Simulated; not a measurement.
Reactions of BClH6OSi2 (`B[SiH](Cl)O[SiH3]`).

Computed with an electronic-structure code on PBE0-D4/def2-TZVP structures; ΔE is electronic, products minus reactants. CCSD(T)/CBS adds triple-zeta CCSD(T) − MP2 to the extrapolated MP2 energy (def2 sets, frozen cores). This one scheme is used for every species. Each species was taken in one conformer, which may not be the lowest.

**Question.** Order these by ΔE at CCSD(T)/CBS, lowest first. (An estimate is asked.)
A. `B[SiH](Cl)O[SiH3]` + `CC` → `CC[SiH](Cl)O[SiH3]` + BH₃
B. `B[SiH](Cl)O[SiH3]` → `BO[SiH]([SiH3])Cl`
C. `B[SiH](Cl)O[SiH3]` + `O[SiH3]` → `[SiH3]O[SiH](Cl)O[SiH3]` + BH₃
D. `B[SiH](Cl)O[SiH3]` + H₂ → `B[SiH2]Cl` + `O[SiH3]`
E. `B[SiH](Cl)O[SiH3]` → `BO[SiH3]` + `[SiH]Cl`
F. `B[SiH](Cl)O[SiH3]` + H–F → `B[SiH](F)Cl` + `O[SiH3]`
G. `B[SiH](Cl)O[SiH3]` → `BCl` + `[SiH]O[SiH3]`
H. `B[SiH](Cl)O[SiH3]` + CH₃OH → `CO[SiH](Cl)O[SiH3]` + BH₃

**Answer.** C (-157.4 kJ/mol), H (-139.1 kJ/mol), B (-49.2 kJ/mol), A (-25.4 kJ/mol), F (-16.0 kJ/mol), D (+101.0 kJ/mol), E (+154.0 kJ/mol), G (+183.6 kJ/mol).

Largest T1 diagnostic: 0.014, for `[SiH]O[SiH3]`.

Wall-clock times of runs on species here: PBE0-D4/def2-TZVP vibrational analysis (14 runs), 0.15 s to 5.3 min each. They ran on 2 to 4 threads of Arm Neoverse V2 (where recorded), plus one NVIDIA H100 GPU for one of the runs. Some shared hosts and GPUs; development build.
